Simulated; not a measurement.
def2 core potentials replace the inner electrons of In. The geometry has C3v symmetry (within 0.05 Å) and had no frequency check at the DFT level, so a distortion to lower symmetry isn't ruled out.

In22P22H42 nanodot (charge 0, multiplicity 1)

Level of theory: PBE-D3(BJ)/def2-SVP.

The HOMO is -5.33 eV, the dipole moment comes out as 21.49 D and the LUMO is -2.82 eV. The HOMO–LUMO gap is 2.51 eV and the vertical ionisation energy (Delta-SCF) is 6.56 eV. The vertical electron affinity (Delta-SCF) is 1.71 eV. The total energy is -11713.4842 Ha.

Bonded distances (Å): In1–P2 2.643, In1–P3 2.553, In1–P4 2.553, In1–P6 2.553, P2–In5 2.539, P2–In7 2.539, P2–In8 2.539, P3–In9 2.560, P3–In13 2.560, P3–In22 2.613, P4–In10 2.560, P4–In14 2.560, P4–In23 2.614, In5–P11 2.557, In5–P12 2.557, In5–P29 2.612, P6–In17 2.560, P6–In18 2.560, P6–In24 2.614, In7–P15 2.557, In7–P19 2.557, In7–P30 2.613, In8–P16 2.557, In8–P20 2.557, In8–P31 2.613, In9–P11 2.664, In9–P21 2.561, In9–H45 1.741, In10–P12 2.665, In10–P21 2.561, In10–H46 1.741, P11–In25 2.568, P11–H47 1.435, P12–In26 2.568, P12–H48 1.435, In13–P15 2.665, In13–P27 2.561, In13–H49 1.742, In14–P16 2.665, In14–P28 2.561, In14–H50 1.742, P15–In25 2.568, P15–H51 1.435, P16–In26 2.567, P16–H52 1.435, In17–P19 2.665, In17–P27 2.561, In17–H53 1.742, In18–P20 2.665, In18–P28 2.561, In18–H54 1.742, P19–In32 2.568, P19–H55 1.435, P20–In32 2.568, P20–H56 1.435, P21–In39 2.665, P21–H57 1.435, In22–P33 2.581, In22–P34 2.581, In22–H58 1.744, In23–P33 2.581, In23–P35 2.581, In23–H59 1.744, In24–P34 2.581, In24–P35 2.581, In24–H60 1.744, In25–P42 2.656, In25–H61 1.735, In26–P43 2.656, In26–H62 1.735, P27–In40 2.665, P27–H63 1.435, P28–In41 2.665, P28–H64 1.435, P29–In36 2.585, P29–In37 2.586, P29–H65 1.434, P30–In36 2.586, P30–In38 2.585, P30–H66 1.434, P31–In37 2.586, P31–In38 2.586, P31–H67 1.434, In32–P44 2.656, In32–H68 1.735, P33–In39 2.630, P33–H69 1.436, P34–In40 2.630, P34–H70 1.436, P35–In41 2.630, P35–H71 1.436, In36–P42 2.602, In36–H72 1.737, In37–P43 2.602, In37–H73 1.737, In38–P44 2.603, In38–H74 1.737, In39–H75 1.741, In39–H76 1.741, In40–H77 1.741, In40–H78 1.741, In41–H79 1.741, In41–H80 1.741, P42–H81 1.433, P42–H82 1.433, P43–H83 1.433, P43–H84 1.433, P44–H85 1.433, P44–H86 1.433. Angles (°): P2–In1–P3 106.8, P2–In1–P4 106.8, P2–In1–P6 106.8, P3–In1–P4 112.0, P3–In1–P6 112.0, P4–In1–P6 112.1, In1–P2–In5 110.4, In1–P2–In7 110.5, In1–P2–In8 110.5, In5–P2–In7 108.4, In5–P2–In8 108.4, In7–P2–In8 108.4, In1–P3–In9 114.2, In1–P3–In13 114.2, In1–P3–In22 109.3, In9–P3–In13 109.8, In9–P3–In22 104.2, In13–P3–In22 104.2, In1–P4–In10 114.2, In1–P4–In14 114.1, In1–P4–In23 109.3, In10–P4–In14 109.8, In10–P4–In23 104.2, In14–P4–In23 104.2, P2–In5–P11 106.9, P2–In5–P12 106.9, P2–In5–P29 108.1, P11–In5–P12 110.2, P11–In5–P29 112.2, P12–In5–P29 112.2, In1–P6–In17 114.1, In1–P6–In18 114.1, In1–P6–In24 109.3, In17–P6–In18 109.7, In17–P6–In24 104.3, In18–P6–In24 104.3, P2–In7–P15 106.9, P2–In7–P19 106.8, P2–In7–P30 108.1, P15–In7–P19 110.1, P15–In7–P30 112.3, P19–In7–P30 112.3, P2–In8–P16 106.8, P2–In8–P20 106.8, P2–In8–P31 108.1, P16–In8–P20 110.1, P16–In8–P31 112.3, P20–In8–P31 112.3, P3–In9–P11 101.8, P3–In9–P21 106.1, P3–In9–H45 117.2, P11–In9–P21 108.0, P11–In9–H45 104.9, P21–In9–H45 117.4, P4–In10–P12 101.8, P4–In10–P21 106.1, P4–In10–H46 117.2, P12–In10–P21 108.0, P12–In10–H46 104.8, P21–In10–H46 117.4, In5–P11–In9 114.8, In5–P11–In25 115.0, In5–P11–H47 105.6, In9–P11–In25 107.3, In9–P11–H47 109.1, In25–P11–H47 104.5, In5–P12–In10 114.8, In5–P12–In26 114.9, In5–P12–H48 105.6, In10–P12–In26 107.3, In10–P12–H48 109.1, In26–P12–H48 104.5, P3–In13–P15 101.8, P3–In13–P27 106.1, P3–In13–H49 117.3, P15–In13–P27 108.0, P15–In13–H49 104.8, P27–In13–H49 117.4, P4–In14–P16 101.8, P4–In14–P28 106.1, P4–In14–H50 117.3, P16–In14–P28 108.0, P16–In14–H50 104.8, P28–In14–H50 117.4, In7–P15–In13 114.8, In7–P15–In25 114.9, In7–P15–H51 105.6, In13–P15–In25 107.3, In13–P15–H51 109.1, In25–P15–H51 104.5, In8–P16–In14 114.8, In8–P16–In26 115.0, In8–P16–H52 105.6, In14–P16–In26 107.3, In14–P16–H52 109.1, In26–P16–H52 104.4, P6–In17–P19 101.9, P6–In17–P27 106.1, P6–In17–H53 117.2, P19–In17–P27 108.1, P19–In17–H53 104.8, P27–In17–H53 117.4, P6–In18–P20 101.8, P6–In18–P28 106.1, P6–In18–H54 117.2, P20–In18–P28 108.0, P20–In18–H54 104.8, P28–In18–H54 117.4, In7–P19–In17 114.8, In7–P19–In32 115.0, In7–P19–H55 105.6, In17–P19–In32 107.3, In17–P19–H55 109.0, In32–P19–H55 104.4, In8–P20–In18 114.8, In8–P20–In32 114.9, In8–P20–H56 105.6, In18–P20–In32 107.3, In18–P20–H56 109.1, In32–P20–H56 104.5, In9–P21–In10 118.2, In9–P21–In39 111.4, In9–P21–H57 104.1, In10–P21–In39 111.1, In10–P21–H57 104.1, In39–P21–H57 106.9, P3–In22–P33 102.5, P3–In22–P34 102.5, P3–In22–H58 110.9, P33–In22–P34 110.6, P33–In22–H58 114.5, P34–In22–H58 114.5, P4–In23–P33 102.5, P4–In23–P35 102.5, P4–In23–H59 110.8, P33–In23–P35 110.6, P33–In23–H59 114.5, P35–In23–H59 114.5, P6–In24–P34 102.5, P6–In24–P35 102.5, P6–In24–H60 110.9, P34–In24–P35 110.6, P34–In24–H60 114.5, P35–In24–H60 114.5, P11–In25–P15 102.0, P11–In25–P42 104.0, P11–In25–H61 118.8, P15–In25–P42 103.8, P15–In25–H61 118.8, P42–In25–H61 107.5, P12–In26–P16 102.0, P12–In26–P43 103.9, P12–In26–H62 118.8, P16–In26–P43 103.8, P16–In26–H62 118.9, P43–In26–H62 107.6, In13–P27–In17 118.2, In13–P27–In40 111.3, In13–P27–H63 104.1, In17–P27–In40 111.2, In17–P27–H63 104.1, In40–P27–H63 106.9, In14–P28–In18 118.2, In14–P28–In41 111.2, In14–P28–H64 104.1, In18–P28–In41 111.3, In18–P28–H64 104.1, In41–P28–H64 106.9, In5–P29–In36 116.8, In5–P29–In37 116.8, In5–P29–H65 107.2, In36–P29–In37 106.1, In36–P29–H65 104.3, In37–P29–H65 104.3, In7–P30–In36 116.8, In7–P30–In38 116.7, In7–P30–H66 107.2, In36–P30–In38 106.1, In36–P30–H66 104.3, In38–P30–H66 104.3, In8–P31–In37 116.8, In8–P31–In38 116.8, In8–P31–H67 107.3, In37–P31–In38 106.1, In37–P31–H67 104.3, In38–P31–H67 104.3, P19–In32–P20 102.0, P19–In32–P44 103.9, P19–In32–H68 118.8, P20–In32–P44 103.9, P20–In32–H68 118.9, P44–In32–H68 107.5, In22–P33–In23 118.3, In22–P33–In39 113.9, In22–P33–H69 102.5, In23–P33–In39 113.8, In23–P33–H69 102.4, In39–P33–H69 103.1, In22–P34–In24 118.3, In22–P34–In40 114.0, In22–P34–H70 102.5, In24–P34–In40 113.7, In24–P34–H70 102.4, In40–P34–H70 103.1, In23–P35–In24 118.3, In23–P35–In41 113.9, In23–P35–H71 102.4, In24–P35–In41 113.9, In24–P35–H71 102.4, In41–P35–H71 103.1, P29–In36–P30 99.0, P29–In36–P42 102.9, P29–In36–H72 117.2, P30–In36–P42 102.6, P30–In36–H72 117.3, P42–In36–H72 115.3, P29–In37–P31 99.0, P29–In37–P43 102.8, P29–In37–H73 117.2, P31–In37–P43 102.7, P31–In37–H73 117.2, P43–In37–H73 115.3, P30–In38–P31 99.0, P30–In38–P44 102.9, P30–In38–H74 117.2, P31–In38–P44 102.7, P31–In38–H74 117.3, P44–In38–H74 115.3, P21–In39–P33 93.2, P21–In39–H75 105.7, P21–In39–H76 105.9, P33–In39–H75 109.0, P33–In39–H76 109.1, H75–In39–H76 128.1, P27–In40–P34 93.3, P27–In40–H77 105.8, P27–In40–H78 105.8, P34–In40–H77 109.0, P34–In40–H78 109.2, H77–In40–H78 128.1, P28–In41–P35 93.2, P28–In41–H79 105.8, P28–In41–H80 105.8, P35–In41–H79 109.1, P35–In41–H80 109.1, H79–In41–H80 128.1, In25–P42–In36 124.9, In25–P42–H81 109.4, In25–P42–H82 109.2, In36–P42–H81 106.5, In36–P42–H82 106.3, H81–P42–H82 97.1, In26–P43–In37 124.9, In26–P43–H83 109.3, In26–P43–H84 109.2, In37–P43–H83 106.4, In37–P43–H84 106.3, H83–P43–H84 97.1, In32–P44–In38 124.9, In32–P44–H85 109.3, In32–P44–H86 109.3, In38–P44–H85 106.4, In38–P44–H86 106.3, H85–P44–H86 97.1.
Charge 0, spin multiplicity 1.
